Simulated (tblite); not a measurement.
Species: C8H14OSi.
Cartesian coordinates in Å at the GFN2-xTB level; atoms count from 1:
```
atom  x, y, z in Å
C1    -3.3288    2.4487    0.9639
C2    -2.7839    1.4295    0.6321
Si3   -1.9286   -0.1298    0.1126
C4    -3.1883   -1.4435   -0.4305
C5    -0.4942   -0.7071    1.2396
C6     0.4954   -0.6196    0.0640
O7     1.6657    0.0509    0.4569
C8     2.6722    0.0820   -0.5278
C9     3.9221    0.7063    0.0717
C10   -0.3770    0.1242   -0.9779
H11   -3.8073    3.3393    1.2559
H12   -2.6986   -2.3575   -0.7522
H13   -3.8578   -1.6915    0.3868
H14   -3.7957   -1.0810   -1.2534
H15   -0.5343   -1.6863    1.7086
H16   -0.2140    0.0169    2.0002
H17    0.7575   -1.6227   -0.3103
H18    2.3383    0.6660   -1.3998
H19    2.8858   -0.9437   -0.8731
H20    3.7084    1.7203    0.3977
H21    4.7185    0.7270   -0.6675
H22    4.2459    0.1287    0.9332
H23   -0.0743    1.1669   -1.0465
H24   -0.3387   -0.3042   -1.9766
```

Computed values, GFN2-xTB/tblite, gas phase, harmonic and unscaled. Errors from tens to a few hundred cm⁻¹ against measured bands are possible. One conformer, not necessarily the lowest.

Harmonic wavenumbers (cm⁻¹): 26.6, 62.8, 83.4, 94.1, 98.5, 114.9, 134.6, 158.6, 192.8, 215.4, 265.7, 269.8, 314.1, 384.8, 468.2, 500.1, 653.1, 673.7, 676.0, 677.8, 704.4, 711.5, 792.9, 822.1, 822.6, 838.3, 861.2, 902.7, 944.2, 1006.9, 1056.4, 1069.1, 1097.9, 1137.4, 1152.0, 1177.6, 1187.0, 1200.6, 1256.8, 1273.7, 1325.0, 1353.4, 1365.6, 1400.3, 1458.3, 1465.2, 1474.4, 1476.3, 1481.7, 1496.4, 1500.5, 2203.3, 2821.2, 2823.3, 2864.4, 3002.7, 3012.8, 3014.3, 3028.4, 3041.5, 3043.4, 3048.0, 3050.3, 3052.0, 3052.8, 3353.5.

A = 2126, B = 541.0, C = 479.7 MHz; mass 154.081 u (most abundant isotopes); point group C1, symmetry number 1.

Problem. Zero-point energy?

Solution. ½Σν̃ = 43145 cm⁻¹ = 123.36 kcal/mol.

Problem. What is S at 298.15 K and 1 bar for an ideal gas of classical rigid rotors and harmonic oscillators?

Solution. Translation 41.03, rotation 30.74, vibration 45.04: S = 116.8 cal/(mol K).

Problem. And Cp and H(298.15 K) − H(0)?

Solution. Cp = 49.32 cal/(mol K), of which vibrations give 41.37 (their classical limit is 66 R = 131.2); H(298.15 K) − H(0) = 9.06 kcal/mol without the zero-point energy, 6.69 from vibrations.

Problem. What must be added to the electronic energy to get the Gibbs energy at 298.15 K and 1 bar?

Solution. ZPE + [H(298.15 K) − H(0)] − T·S = 123.36 + 9.06 − 34.83 = 97.59 kcal/mol.

Problem. Blend soft modes into free rotors: weight 1/[1 + (100 cm⁻¹/ν̃)⁴] for the oscillator and the rest for a rotor with moment μB/(μ + B), μ = h/(8π²ν), B = 10⁻⁴⁴ kg m². What vibrational entropy results?

Solution. 40.80 cal/(mol K) in place of 45.04, which changes −T·S at 298.15 K by +1.27 kcal/mol.

Problem. Which modes carry the vibrational entropy at 298.15 K?

Solution. 26.6 cm⁻¹: 6.07; 62.8 cm⁻¹: 4.37; 83.4 cm⁻¹: 3.81; 94.1 cm⁻¹: 3.57; 98.5 cm⁻¹: 3.48; 114.9 cm⁻¹: 3.18 cal/(mol K); the other 60 give 20.56 together.

Problem. How do the functions run with temperature in this model?

Solution. 
```csv
T (K),S (cal/(mol K)),Cp (cal/(mol K)),H − H(0) (kcal/mol),G − H(0) (kcal/mol),ln q(vib)
150,89.9,31.5,3.11,-10.38,5.44
250,108.7,43.3,6.84,-20.33,9.52
400,133.1,61.6,14.72,-38.50,15.14
600,161.9,80.6,29.06,-68.06,22.16
900,198.3,99.1,56.24,-122.27,31.82
```

q(vib) and H(0) count from the zero-point level.

Hindered rotation and anharmonicity are outside this model. Other conformers, if any are populated, would add a mixing term that is left out. The structure is chiral; the term R ln 2 for an equal mix with its mirror image is left out.

The GFN2-xTB harmonic vibrations run behind this (24 atoms in its input) took 5.3 s of wall time on one thread of Intel Xeon at 2.5 GHz. The host was shared with other jobs.
